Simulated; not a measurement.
Fr4+, 83 electrons, occupied as [Xe] 4f14 5d9.5 6s2 6p3 6d0.5 (fractional occupations, a model configuration).

All-electron calculation, Dirac Kohn-Sham, BLYP, spin-unpolarised, spherical densities, finite nucleus; open shells are shared between the two j in proportion to 2j + 1; Fermi nuclear charge, rms radius 5.6951 fm. Program: a radial shooting solver on a logarithmic mesh with Libxc functionals.

Energy parts (eV):
| part | energy |
|---|---|
| total | -661633.62 |
| kinetic | 787708.68 |
| electron-nucleus | -1684621.62 |
| Hartree | 247046.72 |
| exchange-correlation | -11767.40 |

Orbitals (lengths in bohr, moments of r in powers of bohr; <r^-3> diverges for s and p1/2; r(90%) holds 90 % of the orbital's charge):
| orbital | occ. | eigenvalue (eV) | r(90%) | <r> | <r^-3> |
|---|---|---|---|---|---|
| 1s1/2 | 2 | -101156.2 | 0.0273 | 0.01480 | - |
| 2s1/2 | 2 | -18526.58 | 0.0969 | 0.06149 | - |
| 2p1/2 | 2 | -17846.05 | 0.0843 | 0.05011 | - |
| 2p3/2 | 4 | -14936.51 | 0.0969 | 0.05966 | 28880 |
| 3s1/2 | 2 | -4603.702 | 0.236 | 0.1599 | - |
| 3p1/2 | 2 | -4292.061 | 0.227 | 0.1506 | - |
| 3p3/2 | 4 | -3631.887 | 0.251 | 0.1679 | 6992 |
| 3d3/2 | 4 | -3123.457 | 0.226 | 0.1453 | 1236 |
| 3d5/2 | 6 | -2985.852 | 0.233 | 0.1505 | 980.9 |
| 4s1/2 | 2 | -1147.997 | 0.502 | 0.3501 | - |
| 4p1/2 | 2 | -1009.598 | 0.507 | 0.3495 | - |
| 4p3/2 | 4 | -842.5277 | 0.557 | 0.3849 | 1783 |
| 4d3/2 | 4 | -617.9477 | 0.572 | 0.3849 | 291.2 |
| 4d5/2 | 6 | -586.8546 | 0.587 | 0.3959 | 225.3 |
| 4f5/2 | 6 | -293.2187 | 0.617 | 0.3942 | 52.97 |
| 4f7/2 | 8 | -285.5896 | 0.626 | 0.3999 | 49.90 |
| 5s1/2 | 2 | -265.7410 | 1.06 | 0.7491 | - |
| 5p1/2 | 2 | -214.6887 | 1.12 | 0.7867 | - |
| 5p3/2 | 4 | -178.5383 | 1.24 | 0.8678 | 383.4 |
| 5d3/2 | 3.8 | -104.2896 | 1.47 | 1.002 | 48.89 |
| 5d5/2 | 5.7 | -99.1633 | 1.51 | 1.033 | 37.31 |
| 6s1/2 | 2 | -67.9427 | 2.35 | 1.663 | - |
| 6p1/2 | 1 | -53.5705 | 2.63 | 1.849 | - |
| 6p3/2 | 2 | -47.3065 | 2.89 | 2.037 | 66.46 |
| 6d3/2 | 0.2 | -29.5320 | 3.81 | 2.653 | 6.644 |
| 6d5/2 | 0.3 | -28.8313 | 3.90 | 2.716 | 5.167 |

The highest occupied level is 6d5/2 at -28.831 eV. The electron density at the nucleus is 4.089e+06 e/bohr^3. The density falls to 0.001 e/bohr^3 at r = 3.76 bohr. Summed over all electrons, <r^2> = 46.71 bohr^2, which gives a Langevin (diamagnetic) susceptibility term of -37 x 10^-6 cm^3/mol.

Run time: the calculation behind this needed 0.25 s on one thread (processor not recorded).
